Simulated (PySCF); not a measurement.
The same groups moved round the core (azulene boryl). Isolated molecules, 0 K electronic values unless said otherwise. One relaxed conformer stands for each flexible species; it need not be the lowest. Strings in code marks are SMILES.

The numbers are results of PBE-D3(BJ)/def2-TZVP // PBE0-D3(BJ)/def2-SVP (PySCF 2.14.0), not measurements. All candidates: neutral, multiplicity 1. Delta-SCF ions had no search for a lower state. Excitations are Tamm–Dancoff values on a coarser integration grid. The basis has no diffuse functions, so Rydberg states are missing or too high.

```
Property                                 Result
--------------------------------------  -------
S1 excitation (TDA)                     1.93 eV
vertical ionisation energy (Delta-SCF)  7.52 eV
HOMO–LUMO gap                           1.61 eV
```

**Question.** Say which member has these values.
A. `Bc1ccc2cccccc1-2`
B. `Bc1cccc2cccc-2c1`
C. `Bc1cc2cccccc-2c1`

**Answer.** C, `Bc1cc2cccccc-2c1`. The others give `Bc1ccc2cccccc1-2`: 2.50 eV, 7.77 eV, 2.26 eV; `Bc1cccc2cccc-2c1`: 2.49 eV, 7.68 eV, 2.13 eV
